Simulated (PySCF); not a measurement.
C6H7N, charge -1, doublet, geometry from GFN2-xTB (a state made from the parent by changing its charge; the spin is typed, not shown lowest) (in this run its highest filled SCF level lies above zero, so its values depend strongly on the basis, on diffuse functions most of all). Base run: PBE/6-31G (PySCF).

Here is a job for PySCF.
```python
from pyscf import gto, scf, dft, solvent

mol = gto.M(
    atom='''
N     2.30410382   -0.38067175    0.32482320
C     0.90243619   -0.14326808    0.11475574
C     0.35525689    1.05310369    0.53926537
C    -1.07478493    1.26622713    0.38272783
C    -1.83903784    0.27585071   -0.19939572
C    -1.29119500   -0.91287867   -0.63595786
C     0.13851148   -1.12937886   -0.48099889
H     2.67126006   -1.00214438   -0.38932552
H     2.81983262    0.49388269    0.31003537
H     0.97354829    1.82118219    0.99543783
H    -1.51471043    2.19978486    0.72130530
H    -2.91338117    0.43891608   -0.31998051
H    -1.90059772   -1.68584424   -1.09514380
H     0.58820089   -2.05901047   -0.81846986
''',
    basis='6-31g',
    charge=-1,
    spin=1,
    verbose=4,
)

mf = dft.UKS(mol)
mf.xc = 'pbe'
mf.kernel()
mf.analyze()
```

The base run was repeated with changes; each row names its change, and settings that it needs were set with it.

| change | ΔE vs base (kJ/mol) |
|---|---|
| base | 0.00 |
| model = IEF-PCM; solvent = water; lebedev_order = 41 | -260.1 |
| model = ddCOSMO; solvent = water | -247.1 |
| model = SS(V)PE; solvent = water | -235.3 |
| model = C-PCM; solvent = water | -259.9 |
| model = IEF-PCM; solvent = water; lebedev_order = 11 | -252.1 |
| model = IEF-PCM; solvent = water; vdw_scale = 1.1 | -278.7 |
| model = IEF-PCM; solvent = dichloromethane | -229.3 |
| model = IEF-PCM; solvent = water | -259.4 |
| model = COSMO; solvent = water | -258.2 |
| model = IEF-PCM; solvent = water; vdw_scale = 1.0 | -297.3 |
| model = IEF-PCM; solvent = toluene | -143.3 |

The base is the gas phase, so ΔE is the electrostatic part of solvation at a fixed geometry, without cavity and dispersion terms.

Open shells are given as the SCF converged; they aren't shown to be the lowest states, and a large step between rows can be another state.

The gas-phase anion may not be bound at this level, which the solvent then changes.
